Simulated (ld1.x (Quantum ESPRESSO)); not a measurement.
# La: ultrasoft pseudisation with PBE, scalar-relativistic reference atom.

```
Element                 : La (Z = 57)
Generator               : ld1.x (Quantum ESPRESSO) 7.5
Type                    : ultrasoft
Functional              : PBE
Relativity              : scalar-relativistic
Frozen core             : [Kr] 4d10
Valence charge          : 11
Reference configuration : 4f0 5s2 5p6 5d1 6s2 6p0
Partial waves           : 5s (bound): rcut 2.00, rcutus 2.15 bohr; 6s (bound): rcut 2.00, rcutus 2.15 bohr; 5p (bound): rcut 2.60, rcutus 2.90 bohr; 6p (bound, empty): rcut 2.60, rcutus 2.90 bohr; 5d (bound): rcut 1.80, rcutus 2.40 bohr; 5d channel at 0.15 Ry: rcut 1.80, rcutus 2.40 bohr; 4f (bound, empty): rcut 1.40, rcutus 1.80 bohr; 4f channel at 0.9 Ry: rcut 1.40, rcutus 1.80 bohr
Local potential         : all-electron potential smoothed inside 1.70 bohr (lloc = -1)
Core correction         : Bessel-smoothed model core, default radius (core density twice the valence density)
Augmentation charge     : PSQ, inside the norm-conserving radii
```

All-electron outer shells of the reference configuration (PBE, scalar-relativistic, ld1.x):

```json
{"shell": "4p", "level (eV)": "-200.00", "outermost node (bohr)": "0.34", "outermost maximum (bohr)": "0.63"}
{"shell": "4d", "level (eV)": "-103.85", "outermost node (bohr)": "0.32", "outermost maximum (bohr)": "0.68"}
{"shell": "5s", "level (eV)": "-38.92", "outermost node (bohr)": "0.77", "outermost maximum (bohr)": "1.41"}
{"shell": "5p", "level (eV)": "-22.40", "outermost node (bohr)": "0.83", "outermost maximum (bohr)": "1.58"}
{"shell": "4f", "level (eV)": "-4.35", "outermost node (bohr)": "–", "outermost maximum (bohr)": "0.75"}
{"shell": "6s", "level (eV)": "-3.68", "outermost node (bohr)": "1.86", "outermost maximum (bohr)": "3.84"}
{"shell": "5d", "level (eV)": "-3.09", "outermost node (bohr)": "0.95", "outermost maximum (bohr)": "2.21"}
{"shell": "6p", "level (eV)": "-1.35", "outermost node (bohr)": "2.21", "outermost maximum (bohr)": "4.93"}
```

(1) Is a potential produced?

Answers

(1) No. ld1.x (Quantum ESPRESSO) 7.5 stopped with "compute_chi: n is too large": near the origin the numerical χ = (ε − T − V_loc)φ did not join its small-r series within 0.05 bohr.

Time and hardware: the calculation behind this lasted 0.11 s of wall time on one thread (processor not recorded).
